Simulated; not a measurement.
The numbers below are computed, except where a source is named.
Problem. Species: Cf85+. Configuration: [Ne] 3s2 3p1. Level of theory: Dirac Kohn-Sham, exchange-only PBE, spin-unpolarised, spherical densities, finite nucleus; open shells fill j = l - 1/2 first; Fermi nuclear charge, rms radius 5.84 fm (estimated from 0.836 A^(1/3) + 0.57 fm) (a radial shooting solver on a logarithmic mesh with Libxc functionals). Some entries of the table are withheld. Estimate them.

orbital  occ.  eigenvalue (eV)  r(max) (bohr)  <r> (bohr)
1s1/2       2        -143881.6            (1)     0.01240
2s1/2       2        -34211.15        0.04373     0.05061
2p1/2       2              (2)        0.03053         (3)
2p3/2       4              (4)        0.04011         (5)
3s1/2       2        -13858.21         0.1193      0.1247
3p1/2       1              (6)            (7)         (8)
3p3/2       0              (9)           (10)        (11)

Solution. 
(1) 1s1/2 r(max) (bohr): 0.007211
(2) 2p1/2 eigenvalue (eV): -33501.09
(3) 2p1/2 <r> (bohr): 0.04051
(4) 2p3/2 eigenvalue (eV): -28101.85
(5) 2p3/2 <r> (bohr): 0.05124
(6) 3p1/2 eigenvalue (eV): -13602.33
(7) 3p1/2 r(max) (bohr): 0.1092
(8) 3p1/2 <r> (bohr): 0.1156
(9) 3p3/2 eigenvalue (eV): -12111.34
(10) 3p3/2 r(max) (bohr): 0.1258
(11) 3p3/2 <r> (bohr): 0.1317

Time and hardware: the run behind this took 0.05 s of wall time on one thread (processor not recorded).
